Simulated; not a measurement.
At2+, configuration [Xe] 4f14 5d10 6s1 6p4 (not the ground configuration).

Calculated with a radial shooting solver on a logarithmic mesh with Libxc functionals: scalar-relativistic Kohn-Sham, B86b exchange with PBE correlation, spin-polarised, spherical densities, point nucleus; open shells are filled with parallel spins first (spin-orbit coupling, left out, can overturn this in heavy ions).

Energy parts (hartree):
| part | energy |
|---|---|
| total | -22867.9143 |
| kinetic | 26144.6127 |
| electron-nucleus | -57255.3842 |
| Hartree | 8654.8928 |
| exchange-correlation | -412.0356 |

Orbitals (lengths in bohr, moments of r in powers of bohr):
orbital  occ.  eigenvalue (hartree)       <r^4>
1s up       1             -3526.957   2.946e-07
1s down     1             -3526.954   2.946e-07
2s up       1             -640.0160  0.00004188
2s down     1             -640.0145  0.00004188
2p up       3             -544.2287  0.00003569
2p down     3             -544.2267  0.00003569
3s up       1             -156.7402    0.001493
3s down     1             -156.7382    0.001493
3p up       3             -129.5752    0.001698
3p down     3             -129.5731    0.001698
3d up       5             -103.1932    0.001304
3d down     5             -103.1913    0.001304
4s up       1             -37.50889     0.03178
4s down     1             -37.50569     0.03178
4p up       3             -28.61613     0.04307
4p down     3             -28.61264     0.04306
4d up       5             -18.73109     0.05653
4d down     5             -18.72712     0.05651
4f up       7              -7.91811     0.08085
4f down     7              -7.91373     0.08076
5s up       1              -7.62386      0.6879
5s down     1              -7.61512      0.6859
5p up       3              -5.06133       1.185
5p down     3              -5.05127       1.173
5d up       5              -2.22131       3.296
5d down     5              -2.19837       3.149
6s up       1              -1.43985       22.26
6s down     0              -1.35996       22.37
6p up       3              -0.91035       52.93
6p down     1              -0.82892       57.98
7s up       0              -0.42853       562.5
7s down     0              -0.40040       645.8

The highest occupied level is 6p down at -22.556 eV. The configuration is held as typed, so some empty levels lie below it. Spin moment in Bohr magnetons: 3. The density falls to 0.001 e/bohr^3 at r = 4.08 bohr. Summed over all electrons, <r^2> = 55.78 bohr^2, which gives a Langevin (diamagnetic) susceptibility term of -44.2 x 10^-6 cm^3/mol.

Time and hardware: the calculation behind this needed 0.37 s (wall time) on one thread (processor not recorded).
